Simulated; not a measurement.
Computed with an electronic-structure code on PBE0-D4/def2-TZVP structures; ΔE is electronic, products minus reactants. CCSD(T)/CBS is the MP2 limit (def2-TZVPP, def2-QZVPP) plus CCSD(T) − MP2 in def2-TZVPP, frozen cores. Functionals use def2-TZVPP. B3LYP here is the variant with VWN-RPA as its local correlation; programs differ in this. Elements past krypton have def2 core potentials. For As, Sn outer-core shells are correlated without core-valence functions, which leaves a few kJ/mol of doubt a bond. Scalar relativity is left out up to krypton. One conformer a species, not always the lowest.

Consider the substitution at a C–Sn bond: `C#[C][SnH2][CH3]` + `N[AsH][SiH3]` → `C#CN[AsH][SiH3]` + `[CH3][SnH3]`.

Problem. Is it downhill or uphill in electronic energy at CCSD(T)/CBS, and by how much? (Best estimate.)

Solution. The calculation gave: Uphill: ΔE = +19.5 kcal/mol.

Problem. What do these levels give: r2SCAN0-D4, ωB97X-V, PBE0, B3LYP, BHLYP, LC-ωPBE, HF/def2-SVP, CCSD/def2-SVP, MP2/def2-TZVPP, SCS-MP2/def2-TZVPP, SCS-MP2/def2-QZVPP, CCSD/CBS(def2)? (Best estimate.)

Solution. The calculation gave: r2SCAN0-D4 14.3, ωB97X-V 15.5, PBE0 13.2, B3LYP 13.7, BHLYP 14.9, LC-ωPBE 14.4, HF/def2-SVP 12.4, CCSD/def2-SVP 12.9, MP2/def2-TZVPP 19.5, SCS-MP2/def2-TZVPP 19.7, SCS-MP2/def2-QZVPP 20.1, CCSD/CBS(def2) 19.4 kcal/mol.

Largest T1 diagnostic among the species: 0.013.

In def2-TZVPP, CCSD(T) changes the Hartree–Fock value by +1.6 kcal/mol (the triples alone add +0.1 kcal/mol) and MP2 changes it by +2.1 kcal/mol. From BLYP to BHLYP (50 % exact exchange), in def2-TZVPP and without D4, ΔE moves by +1.8 kcal/mol. Leaving LDA and LC-ωPBE aside and taking each functional with its dispersion term where it has one, the values, not all of them listed here, spread over 4.6 kcal/mol, from PBE-D4 to B2PLYP. LDA lies −4.5 kcal/mol from PBE without D4.

Wall-clock times of runs on species here (8 to 11 atoms): PBE-D4/def2-TZVPP single point (4 runs), 0.8 to 3.4 s each; CCSD(T)/def2-SVP single point (4 runs), 1 to 14 s each; r2SCAN0-D4/def2-TZVPP single point (4 runs), 1.2 to 9 s each; wB97X-V/def2-TZVPP single point (4 runs), 2.1 to 12 s each; PBE0-D4/def2-TZVP relaxation (4 runs), 4.8 to 49 s each; PBE0-D4/def2-TZVP vibrational analysis (4 runs), 30 s to 5.2 min each. They ran on 2 to 4 threads of various AMD EPYC and Arm Neoverse processors (where recorded). Some hosts were shared with other jobs. The program was a development build.
